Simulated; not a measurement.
The numbers below are computed, except where a source is named.
Polarisability of neutral californium, [Rn] 5f10 7s2, at imaginary frequency. Level of theory: scalar-relativistic Kohn-Sham, exchange-only LDA, spin-polarised, spherical densities, finite nucleus; open shells are filled with parallel spins first (spin-orbit coupling, left out, can overturn this in heavy ions); Fermi nuclear charge, rms radius 5.84 fm (estimated from 0.836 A^(1/3) + 0.57 fm) (a radial shooting solver on a logarithmic mesh with Libxc functionals). Response by self-consistent Sternheimer equations with the Hartree and adiabatic exchange-only LDA kernel, the relativistic mass of each level held fixed and spin-orbit coupling left out.

| w (hartree) | alpha1(iw) (bohr^3) |
|---|---|
| 0.00266 | 132.1 |
| 0.0143 | 130.6 |
| 0.0360 | 122.9 |
| 0.0697 | 103.9 |
| 0.118 | 76.27 |
| 0.186 | 50.00 |
| 0.280 | 31.16 |
| 0.413 | 19.49 |
| 0.605 | 12.52 |
| 0.892 | 8.156 |
| 1.35 | 5.155 |
| 2.12 | 2.987 |
| 3.59 | 1.480 |
| 6.94 | 0.5551 |
| 17.5 | 0.1221 |

Static values: alpha1 = 132.2 bohr^3 (19.58 angstrom^3; uncoupled 254.6). C6 = 1948, triple-dipole C9 = 180600 atomic units. One-pole (London) frequency 4 C6 / (3 alpha1^2) = 0.149 hartree, against 0.060 for minus the highest occupied eigenvalue. Recommended static value: 122 bohr^3 (Schwerdtfeger and Nagle, 2023 table).

The run behind this took 2 s of wall time on one thread (processor not recorded).
